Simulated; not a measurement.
Constitutional and geometric isomers with formula H2OSi. All species are isolated molecules in the gas phase. Strings in code marks are SMILES.

Quantity: electronic energy of isomers of H2OSi relative to `O[SiH]` (singlet hydroxysilylene in its planar cis form); case `O=[SiH2]`. Reference level: composite: frozen-core CCSD(T) with HF/cc-pVQZ and the correlation energy extrapolated as X^-3 from cc-pVTZ and cc-pVQZ, plus CCSDT(Q) minus CCSD(T) in cc-pVDZ // PBE0-D3(BJ)/def2-TZVP, which gives 1.22 kcal/mol and has limits of its own. All levels are single points, each species at its own geometry of the level named after //, DFT without a dispersion term. Costs are rough core-time ratios to PBE on a shared machine, summed over the species compared; in molecules this small the fixed start-up share makes them lower than scaling laws suggest.

```tsv
level	cost relative to PBE	difference from the reference (kcal/mol)
frozen-core CCSD(T)/6-31g	0.3	+13.9
frozen-core CCSD(T)/cc-pVDZ	0.8	+4.89
BLYP/cc-pVTZ	0.9	-0.47
PBE/cc-pVTZ	1.0	+0.51
LC-ωPBE/cc-pVTZ	1.3	+1.27
HSE06/cc-pVTZ	1.4	+2.75
CAM-B3LYP/cc-pVTZ	1.4	+2.36
r2SCAN/cc-pVTZ	1.7	-1.48
r2SCAN0/cc-pVTZ	2.2	+1.33
frozen-core CCSD(T)/cc-pVTZ	5	+2.15
frozen-core CCSDT(Q)/cc-pVDZ	14	+4.50
frozen-core CCSD(T)/cc-pVQZ	40	+0.54
frozen-core CCSDTQ/6-31g	50	+13.6
frozen-core CCSDTQ/cc-pVDZ	1300	+4.61
```
